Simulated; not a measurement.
Results of a calculation; reference values are marked as such.
Cm XLV, configuration [Kr] 4d10 4f6 (the NIST ground configuration).

Level of theory: Dirac Kohn-Sham, exchange-only PBE, spin-unpolarised, spherical densities, finite nucleus; open shells fill j = l - 1/2 first; Fermi nuclear charge, rms radius 5.8153 fm (a radial shooting solver on a logarithmic mesh with Libxc functionals).

Energy parts (eV):
| part | energy |
|---|---|
| total | -820560.34 |
| kinetic | 1035269.48 |
| electron-nucleus | -2043238.20 |
| Hartree | 199336.10 |
| exchange | -11927.72 |

Orbitals (lengths in bohr, moments of r in powers of bohr):
1s1/2: occ. 2; eigenvalue (eV) -130223.9; <r^4> 1.560e-07
2s1/2: occ. 2; eigenvalue (eV) -26221.75; <r^4> 0.00002067
2p1/2: occ. 2; eigenvalue (eV) -25418.58; <r^4> 0.00001163
2p3/2: occ. 4; eigenvalue (eV) -20676.83; <r^4> 0.00002364
3s1/2: occ. 2; eigenvalue (eV) -8057.832; <r^4> 0.0007200
3p1/2: occ. 2; eigenvalue (eV) -7687.906; <r^4> 0.0006032
3p3/2: occ. 4; eigenvalue (eV) -6572.464; <r^4> 0.001000
3d3/2: occ. 4; eigenvalue (eV) -5988.750; <r^4> 0.0006222
3d5/2: occ. 6; eigenvalue (eV) -5767.456; <r^4> 0.0007166
4s1/2: occ. 2; eigenvalue (eV) -3311.494; <r^4> 0.01233
4p1/2: occ. 2; eigenvalue (eV) -3142.122; <r^4> 0.01208
4p3/2: occ. 4; eigenvalue (eV) -2811.575; <r^4> 0.01810
4d3/2: occ. 4; eigenvalue (eV) -2545.094; <r^4> 0.01698
4d5/2: occ. 6; eigenvalue (eV) -2481.600; <r^4> 0.01882
4f5/2: occ. 6; eigenvalue (eV) -2147.497; <r^4> 0.01435
4f7/2: occ. 0; eigenvalue (eV) -2128.594; <r^4> 0.01501

The highest occupied level is 4f5/2 at -2147.5 eV. Summed over all electrons, <r^2> = 2.902 bohr^2, which gives a Langevin (diamagnetic) susceptibility term of -2.3 x 10^-6 cm^3/mol. The electron density at the nucleus is 8.654e+06 e/bohr^3.

The run behind this needed 0.1 s of wall time on one thread (processor not recorded).
